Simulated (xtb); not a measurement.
Input for xtb:
```
$ xtb mol.xyz --gfn 2 --uhf 1 --vomega --json

# file mol.xyz
9

N      0.00101311     0.00179014     1.21381074
C     -0.02836105     1.06635868     0.41796243
C      0.02906134    -1.06512128     0.42105804
C     -0.05593112     0.67892045    -0.96505293
C      0.05432176    -0.68176417    -0.96313820
H      0.02024113     2.06333536     0.81579789
H     -0.01887421    -2.06092004     0.82191303
H     -0.06280677     1.34944499    -1.80162395
H      0.05980256    -1.35475337    -1.79773810
```

Problem. Predict the vertical ionisation energy (with the method's empirical shift) from GFN2-xTB in xtb.

Solution. 9.37 eV

Problem. Predict the vertical electron affinity (with the method's empirical shift) from GFN2-xTB.

Solution. 1.88 eV
